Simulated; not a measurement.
Program: an electronic-structure code. Geometries: PBE0-D4/def2-TZVP. ΔE: electronic, gas phase. CBS: MP2 limit from def2 TZ/QZ plus the TZ coupled-cluster correction, frozen cores. This one scheme is used for every species. Functionals use def2-TZVPP. B3LYP here is the variant with VWN-RPA as its local correlation; programs differ in this. One conformer a species, not always the lowest.

Consider the cleavage of the Si–Al bond: `CO[SiH2][AlH][CH3]` + `S[SiH2]Cl` → `CO[SiH2]S[SiH2]Cl` + `[CH3][AlH2]`.

(1) Is it downhill or uphill in electronic energy at CCSD(T)/CBS, and by how much? (An estimate is asked.)

(2) What do these levels give: PBE0-D4, B3LYP-D4, ωB97M-V, PBE, HF/def2-TZVPP, HF/CBS(def2)? (Best estimate.)

Largest T1 diagnostic among the species: 0.011.

Results:

(1) The calculation gave: Downhill: ΔE = -0.85 eV.

(2) Computed: PBE0-D4 -0.77, B3LYP-D4 -0.85, ωB97M-V -0.91, PBE -0.63, HF/def2-TZVPP -0.83, HF/CBS(def2) -0.84 eV.

From PBE to PBE0 (25 % exact exchange), in def2-TZVPP and without D4, ΔE moves by −0.07 eV. The D4 term adds −0.14 eV with B3LYP and −0.08 eV with PBE0; it sums over pairs of atoms, weighted by their polarisabilities, and B3LYP, whose exchange is more repulsive, gets the larger term.

Wall times of runs on species here: PBE0-D4/def2-TZVP relaxation (4 runs), 4.3 s to 2.7 min each. They ran on 2 to 4 threads of AMD EPYC 7R13 or Arm Neoverse V1 (where recorded), plus one NVIDIA H100 GPU for one of the runs. Some shared hosts and GPUs; development build.
